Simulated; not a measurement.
Values are calculated unless marked as measured or tabulated.
Pd4+, 42 electrons, occupied as [Kr] 4d6.

Level of theory: scalar-relativistic Kohn-Sham, revPBE, spin-polarised, spherical densities, point nucleus; open shells are filled with parallel spins first (spin-orbit coupling, left out, can overturn this in heavy ions) (a radial shooting solver on a logarithmic mesh with Libxc functionals).

Energy parts (eV):
part                       energy
total                 -137201.960
kinetic                142323.837
electron-nucleus      -329081.722
Hartree                 53428.285
exchange-correlation    -3872.360

Orbitals (lengths in bohr, moments of r in powers of bohr; <r^-3> diverges for s and p1/2; r(90%) holds 90 % of the orbital's charge):
| orbital | occ. | eigenvalue (eV) | <r^-3> | <r> | r(90%) |
|---|---|---|---|---|---|
| 1s down | 1 | -24226.84 | - | 0.03185 | 0.0571 |
| 1s up | 1 | -24226.84 | - | 0.03185 | 0.0571 |
| 2s up | 1 | -3588.819 | - | 0.1383 | 0.214 |
| 2s down | 1 | -3587.992 | - | 0.1383 | 0.214 |
| 2p up | 3 | -3223.298 | 3503 | 0.1206 | 0.196 |
| 2p down | 3 | -3222.677 | 3504 | 0.1206 | 0.196 |
| 3s up | 1 | -695.8381 | - | 0.3792 | 0.559 |
| 3s down | 1 | -695.4514 | - | 0.3791 | 0.558 |
| 3p up | 3 | -575.7809 | 618.7 | 0.3786 | 0.570 |
| 3p down | 3 | -575.3294 | 618.4 | 0.3785 | 0.570 |
| 3d up | 5 | -385.4095 | 84.24 | 0.3574 | 0.567 |
| 3d down | 5 | -384.6741 | 84.20 | 0.3573 | 0.566 |
| 4s up | 1 | -144.4967 | - | 0.9336 | 1.35 |
| 4s down | 1 | -141.0299 | - | 0.9309 | 1.35 |
| 4p up | 3 | -109.6049 | 103.9 | 1.013 | 1.49 |
| 4p down | 3 | -106.0002 | 105.0 | 1.012 | 1.49 |
| 4d up | 5 | -58.6870 | 9.681 | 1.244 | 1.90 |
| 4d down | 1 | -55.1022 | 9.632 | 1.256 | 1.93 |
| 5s up | 0 | -42.4098 | - | 2.230 | 3.18 |
| 5s down | 0 | -40.6749 | - | 2.276 | 3.24 |
| 5p up | 0 | -33.8169 | 17.10 | 2.541 | 3.63 |
| 5p down | 0 | -32.4781 | 15.85 | 2.592 | 3.69 |

The highest occupied level is 4d down at -55.102 eV. Spin moment in Bohr magnetons: 4. The density falls to 0.001 e/bohr^3 at r = 2.93 bohr. For comparison, the ionisation energy in NIST's Atomic Spectra Database is 61 eV (theoretical). In exact Kohn-Sham theory the highest level is minus the ionisation energy, but local and semilocal functionals leave it too shallow, through self-interaction and a potential that decays too fast; potentials with the right tail come closer.

Run time: the calculation behind this took 0.27 s on one thread (processor not recorded).
